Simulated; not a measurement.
Reactions of CH6SSi, SMILES `CS[SiH3]`.

Isolated molecules relaxed with PBE0-D4/def2-TZVP; ΔE leaves out vibrations. CCSD(T)/CBS is the MP2 limit (def2-TZVPP, def2-QZVPP) plus CCSD(T) − MP2 in def2-TZVPP, frozen cores. This one scheme is used for every species. Elements past krypton have def2 core potentials. For Ge, I, Sn, Zr outer-core shells are correlated without core-valence functions, which leaves a few kJ/mol of doubt a bond. Scalar relativity is left out up to krypton. One conformer a species, not always the lowest.

(1) Order these by ΔE at CCSD(T)/CBS, lowest first. (Estimate.)
A. `CS[SiH3]` + `[OH][SnH3]` → `[SiH3][O][SnH3]` + CH₃SH
B. `CS[SiH3]` + `BO` → `BO[SiH3]` + CH₃SH
C. `CS[SiH3]` + `[SiH3][NH][AlH][Cl]` → `[SiH3][N]([SiH3])[AlH][Cl]` + CH₃SH
D. `CS[SiH3]` + `[GeH3][CH]1C=N1` → `CS[SiH2][GeH3]` + `C1=NC1`
E. `CS[SiH3]` + `[CH3][Zr]([OH])([I])[I]` → `C[O][Zr]([CH3])([I])[I]` + `[SiH3]S`
F. `CS[SiH3]` + `C=[CH][AlH][F]` → `C=[CH][Al]([F])[SiH3]` + CH₃SH

Largest T1 diagnostic: 0.014, for `C[O][Zr]([CH3])([I])[I]`.

Answers

(1) A (-50.7 kJ/mol), D (-39.5 kJ/mol), B (-25.1 kJ/mol), C (-0.9 kJ/mol), E (+26.6 kJ/mol), F (+48.4 kJ/mol).

Wall-clock times of runs on species here: PBE0-D4/def2-TZVP vibrational analysis (14 runs), 7.5 s to 3.2 min each. They ran on 2 to 4 threads of various AMD EPYC, Arm Neoverse and Intel Xeon processors (where recorded), plus one NVIDIA H100 GPU for 2 of the runs. Some shared hosts and GPUs; development build.
